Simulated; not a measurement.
Q: The copernicium ion Cn26+ is in [Hg] 5f(5/2: 6, 7/2: 0). Method: Dirac Kohn-Sham, BLYP, spin-unpolarised, spherical densities, finite nucleus; Fermi nuclear charge, rms radius of each element as measured or else 0.836 A^(1/3) + 0.57 fm; computed with a radial shooting solver on a logarithmic mesh with Libxc functionals. Sub-shells are occupied by j as written (lower j first in brackets). One electron is removed from 6s1/2, 5d3/2, 5f5/2, 5d5/2 in turn, with full relaxation. Which removal costs least, and what does each cost?

A: 5f5/2 697.51 eV; 6s1/2 706.74 eV; 5d5/2 893.62 eV; 5d3/2 928.42 eV. The 5f5/2 electron leaves first.

Time and hardware: 5 timed runs behind this needed 0.22 to 0.23 s of wall time each (median 0.23 s), on one thread (processor not recorded).
